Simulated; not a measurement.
Pu+, 93 electrons, occupied as [Rn] 5f4.5 6d1 7s1 7p0.5 (fractional occupations, a model configuration).

All-electron calculation, Dirac Kohn-Sham, PBE, spin-unpolarised, spherical densities, finite nucleus; open shells fill j = l - 1/2 first; Fermi nuclear charge, rms radius 5.8948 fm. Program: a radial shooting solver on a logarithmic mesh with Libxc functionals.

Energy parts (eV):
total: -807344.19
kinetic: 998828.24
electron-nucleus: -2091864.59
Hartree: 299232.24
exchange-correlation: -13540.08

Orbitals (lengths in bohr, moments of r in powers of bohr):
orbital,occ.,eigenvalue (eV),<r^4>
1s1/2,2,-121881.9,1.750e-07
2s1/2,2,-22961.00,0.00002348
2p1/2,2,-22184.20,0.00001330
2p3/2,4,-17923.48,0.00002605
3s1/2,2,-5845.419,0.0008337
3p1/2,2,-5485.664,0.0007028
3p3/2,4,-4498.448,0.001146
3d3/2,4,-3922.936,0.0007212
3d5/2,6,-3724.990,0.0008286
4s1/2,2,-1516.769,0.01673
4p1/2,2,-1352.363,0.01691
4p3/2,4,-1092.175,0.02630
4d3/2,4,-829.0106,0.02725
4d5/2,6,-781.4657,0.03075
4f5/2,6,-435.3007,0.03157
4f7/2,8,-422.6780,0.03346
5s1/2,2,-348.7253,0.2938
5p1/2,2,-283.6254,0.3488
5p3/2,4,-220.3823,0.5467
5d3/2,4,-124.4726,0.9017
5d5/2,6,-115.0183,1.031
5f5/2,4.5,-14.3960,8.692
5f7/2,0,-13.2520,9.988
6s1/2,2,-60.2532,6.882
6p1/2,2,-40.9994,10.98
6p3/2,4,-30.4135,19.50
6d3/2,1,-9.5581,119.0
6d5/2,0,-8.8297,146.0
7s1/2,1,-10.4094,294.6
7p1/2,0.5,-6.8134,663.6
7p3/2,0,-5.6959,1086

The highest occupied level is 7p1/2 at -6.813 eV. The configuration is held as typed, so some empty levels lie below it. The density falls to 0.001 e/bohr^3 at r = 4.91 bohr.

Time and hardware: the calculation behind this needed 0.24 s of wall time on one thread (processor not recorded).
